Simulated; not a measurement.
**Nudged elastic band run: AlSn4Se8**

Input:

```yaml
crystal:
  lattice:
    - [7.74, 0.0, 0.0]
    - [-3.87, 6.703037, 0.0]
    - [0.0, 0.0, 15.9]
  atoms:
    - { symbol: Sn, position: [-0.00477485, 0.00640587, 0.15295859] }
    - { symbol: Se, position: [0.33596875, 0.17084616, 0.26959656] }
    - { symbol: Se, position: [0.15790582, 0.32921053, 0.04994276] }
    - { symbol: Sn, position: [-0.00478309, 0.48930476, 0.15298078] }
    - { symbol: Se, position: [0.33596103, 0.66561006, 0.26960538] }
    - { symbol: Se, position: [0.16753714, 0.833999, 0.06128581] }
    - { symbol: Sn, position: [0.51229258, 0.00639625, 0.15291983] }
    - { symbol: Se, position: [0.8341736, 0.16730858, 0.25678864] }
    - { symbol: Se, position: [0.67244975, 0.32921971, 0.04992652] }
    - { symbol: Sn, position: [0.50094656, 0.50073729, 0.1368563] }
    - { symbol: Se, position: [0.83079664, 0.66563848, 0.2696099] }
    - { symbol: Se, position: [0.67244679, 0.84373724, 0.04991434] }
    - { symbol: Al, position: [0.16760806, 0.83405456, 0.29679719] }
magnetization:
  spin_polarized: true
basis:
  ecutwfc: 420.0
kpoints:
  mp_grid: { grid: [2, 2, 1] }
hamiltonian:
  xc: pbesol
scf:
  occupations: { method: gaussian, width: 0.02 }
  lower_state_search: "off"
neb:
  images: 5
  f_tol: 0.05
  initial_path: idpp
  max_iterations: 39
  final_atoms:
    - { symbol: Sn, position: [0.00094655, 0.00073726, 0.1368563] }
    - { symbol: Se, position: [0.33079663, 0.16563845, 0.2696099] }
    - { symbol: Se, position: [0.17244678, 0.34373721, 0.04991434] }
    - { symbol: Sn, position: [0.01229257, 0.50639622, 0.15291983] }
    - { symbol: Se, position: [0.33417359, 0.66730855, 0.25678864] }
    - { symbol: Se, position: [0.17244974, 0.82921968, 0.04992652] }
    - { symbol: Sn, position: [0.4952169, -0.01069527, 0.15298078] }
    - { symbol: Se, position: [0.83596102, 0.16561003, 0.26960538] }
    - { symbol: Se, position: [0.66753713, 0.33399897, 0.06128581] }
    - { symbol: Sn, position: [0.49522514, 0.50640584, 0.15295859] }
    - { symbol: Se, position: [0.83596874, 0.67084613, 0.26959656] }
    - { symbol: Se, position: [0.65790581, 0.8292105, 0.04994276] }
    - { symbol: Al, position: [0.66760805, 1.33405453, 0.29679719] }
  order_check: true
```

Run as:

```bash
$ dft run input.yaml --threads 4 --pin off --max-ram 10240MiB --backend cpu --events-out ev --progress --plain --runs-dir out
```

Output, in part (warnings, iteration lines):

```
NEB end point (image 0): max|allowed force component| = 2.800e-2 eV/Å (the criterion of neb.relax_end_points is 1.000e-2)
NEB end point (image 6): max|allowed force component| = 2.800e-2 eV/Å (the criterion of neb.relax_end_points is 1.000e-2)
NEB iter   1: max|band force component| = 2.486e0 eV/Å  barrier→ = 2.0541 eV  barrier← = 2.0541 eV  Δτ_max = 0.2000 Å  (86 SCF iters)
NEB iter   2: max|band force component| = 1.150e0 eV/Å  barrier→ = 1.3422 eV  barrier← = 1.3422 eV  Δτ_max = 0.1965 Å  (52 SCF iters)
NEB iter   3: max|band force component| = 7.803e-1 eV/Å  barrier→ = 0.9505 eV  barrier← = 0.9505 eV  Δτ_max = 0.2000 Å  (47 SCF iters)
NEB iter   4: max|band force component| = 5.897e-1 eV/Å  barrier→ = 0.8451 eV  barrier← = 0.8451 eV  Δτ_max = 0.2000 Å  (41 SCF iters)
NEB iter   5: max|band force component| = 3.119e-1 eV/Å  barrier→ = 0.8000 eV  barrier← = 0.8000 eV  CI = image 4  Δτ_max = 0.1952 Å  (43 SCF iters)
NEB iter   6: max|band force component| = 3.349e-1 eV/Å  barrier→ = 0.8134 eV  barrier← = 0.8134 eV  CI = image 4  Δτ_max = 0.0838 Å  (40 SCF iters)
NEB iter   7: max|band force component| = 1.295e-1 eV/Å  barrier→ = 0.8086 eV  barrier← = 0.8086 eV  CI = image 4  Δτ_max = 0.0482 Å  (36 SCF iters)
NEB iter   8: max|band force component| = 8.913e-2 eV/Å  barrier→ = 0.8054 eV  barrier← = 0.8054 eV  CI = image 4  Δτ_max = 0.0503 Å  (34 SCF iters)
[... lines left out ...]
NEB iter   9: max|band force component| = 7.523e-2 eV/Å  barrier→ = 0.8045 eV  barrier← = 0.8045 eV  CI = image 4  Δτ_max = 0.0117 Å  (34 SCF iters)
NEB iter  10: max|band force component| = 5.760e-2 eV/Å  barrier→ = 0.8039 eV  barrier← = 0.8039 eV  CI = image 4  Δτ_max = 0.0095 Å  (31 SCF iters)
```

The forces met the threshold. The profile has 2 maxima (images 2, 4) with wells between them (image 3): this band takes more than one step, which may be the mechanism or a detour left from its start path. By the program's own check the climbing image is a first-order saddle point (lowest curvatures found: -0.54 and 1.40 eV/Å²). Limits of this set-up: coarse k mesh, slab without dipole correction.

Final band (atoms are numbered from 1 in the order of the input):

```
image  path coordinate (Å)  energy (eV)  Se5–Al13 (Å)  Se8–Al13 (Å)
    0                 0.00         0.00          2.30          4.51
    1                 0.99         0.68          2.55          4.20
    2                 1.99         0.75          2.59          3.36
    3                 2.98         0.53          2.73          2.56
    4                 3.98         0.80          3.82          2.63
    5                 4.83         0.59          4.35          2.54
    6                 5.69         0.00          4.51          2.30
```

The run took 11 min on 4 threads of Intel(R) Xeon(R) Platinum 8259CL CPU @ 2.50GHz (Skylake/Cascade Lake), on a shared host, peak memory 4.5 GiB.
